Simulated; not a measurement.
Consider the substitution at a C–C bond: `C=COCCC` + `[F][In]([F])[SeH]` → `C[Se][In]([F])[F]` + `C=COCC`.

Isolated molecules relaxed with PBE0-D4/def2-TZVP; ΔE leaves out vibrations. CBS: MP2 limit from def2 TZ/QZ plus the TZ coupled-cluster correction, frozen cores. DFT in def2-TZVPP. B3LYP here is the variant with VWN-RPA as its local correlation; programs differ in this. def2 core potentials past Kr. For In, Se outer-core shells are correlated without core-valence functions, which leaves a few kJ/mol of doubt a bond. Scalar relativity is left out up to krypton. Each species was taken in one conformer, which may not be the lowest.

`C=COCCC`:

```xyz
16

C     0.621   -1.076   -2.514
C    -0.610   -1.041   -2.013
O    -1.010   -0.551   -0.828
C    -0.011    0.000    0.005
C    -0.658    0.492    1.276
C     0.359    1.099    2.226
H     1.489   -0.693   -1.996
H     0.770   -1.510   -3.493
H    -1.460   -1.435   -2.561
H     0.492    0.824   -0.522
H     0.748   -0.764    0.223
H    -1.174   -0.346    1.754
H    -1.426    1.228    1.018
H    -0.121    1.452    3.141
H     0.870    1.952    1.771
H     1.122    0.370    2.512
```

`[F][In]([F])[SeH]`:

```xyz
5

F     1.737    1.150   -0.151
In    0.491   -0.268    0.273
F     1.349   -1.691    1.259
Se   -1.883   -0.249   -0.367
H    -1.694    1.059   -1.014
```

`C[Se][In]([F])[F]`:

```xyz
8

C     1.159    0.197    0.987
Se    0.396   -1.459    0.252
In   -1.333   -0.418   -1.147
F    -1.526    1.515   -1.192
F    -2.636   -1.262   -2.299
H     0.413    0.744    1.558
H     1.959   -0.133    1.647
H     1.568    0.817    0.194
```

`C=COCC`:

Cartesian coordinates in Å:
```
C -0.981 1.984 -0.155
C -0.577 1.278 0.898
O 0.014 0.072 0.912
C 0.245 -0.540 -0.343
C 0.911 -1.869 -0.103
H -1.442 2.947 0.013
H -0.874 1.648 -1.177
H -0.700 1.647 1.911
H -0.712 -0.664 -0.866
H 0.876 0.116 -0.956
H 1.863 -1.736 0.415
H 0.276 -2.516 0.505
H 1.102 -2.368 -1.054
```

| level | ΔE (kcal/mol) | difference from CCSD(T)/CBS |
| --- | --- | --- |
| PBE-D4 | 0.6 | -0.9 |
| r2SCAN-D4 | 1.3 | -0.2 |
| PBE0-D4 | 1.6 | 0.1 |
| B3LYP-D4 | 0.6 | -0.9 |
| ωB97X-V | 2.1 | 0.6 |
| ωB97M-V | 2.0 | 0.5 |
| B2PLYP | 1.1 | -0.4 |
| PBE | 0.7 | -0.8 |
| r2SCAN | 1.3 | -0.2 |
| PBE0 | 1.7 | 0.2 |
| B3LYP | 1.0 | -0.5 |
| HF/def2-TZVPP | 2.8 | 1.3 |
| MP2/def2-TZVPP | 1.1 | -0.4 |
| SCS-MP2/def2-TZVPP | 1.2 | -0.3 |
| CCSD/def2-TZVPP | 2.1 | 0.6 |
| CCSD(T)/def2-TZVPP | 1.8 | 0.3 |
| HF/def2-QZVPP | 2.8 | 1.3 |
| MP2/def2-QZVPP | 0.9 | -0.6 |
| SCS-MP2/def2-QZVPP | 1.0 | -0.5 |
| HF/CBS(def2) | 2.8 | 1.3 |
| MP2/CBS(def2) | 0.8 | -0.7 |
| CCSD/CBS(def2) | 1.8 | 0.3 |
| CCSD(T)/CBS | 1.5 | 0 |

Largest T1 diagnostic among the species: 0.015.

From PBE to PBE0 (25 % exact exchange), in def2-TZVPP and without D4, ΔE moves by +1.0 kcal/mol. In def2-TZVPP, CCSD(T) changes the Hartree–Fock value by −1.0 kcal/mol (the triples alone add −0.4 kcal/mol) and MP2 changes it by −1.7 kcal/mol.

CCSD(T)/CBS has its own doubt, a few kJ/mol and more with outer-core shells, so smaller differences from it don't rank the levels.

Wall times of runs on species here (5 to 16 atoms): PBE-D4/def2-TZVPP single point (4 runs), 2.1 to 10 s each on 2 to 4 threads, plus one NVIDIA H100 GPU for one of the runs; B3LYP-D4/def2-TZVPP single point (4 runs), 4.3 to 5 s each on 2 to 4 threads, plus one NVIDIA H100 GPU for one of the runs; wB97X-V/def2-TZVPP single point (4 runs), 6.5 to 9.5 s each on 2 to 4 threads, plus one NVIDIA H100 GPU for one of the runs; CCSD(T)/def2-QZVPP single point, 15 s on one NVIDIA H100 GPU, with 2 threads; PBE0-D4/def2-TZVP relaxation (4 runs), 14 to 72 s each on 2 to 4 threads, plus one NVIDIA H100 GPU for one of the runs; PBE0-D4/def2-TZVP vibrational analysis (3 runs), 89 s to 2.7 min each on 2 to 4 threads. They ran on various AMD EPYC and Arm Neoverse processors. The hosts and some GPUs were shared, so the times are rough. The program was a development build.
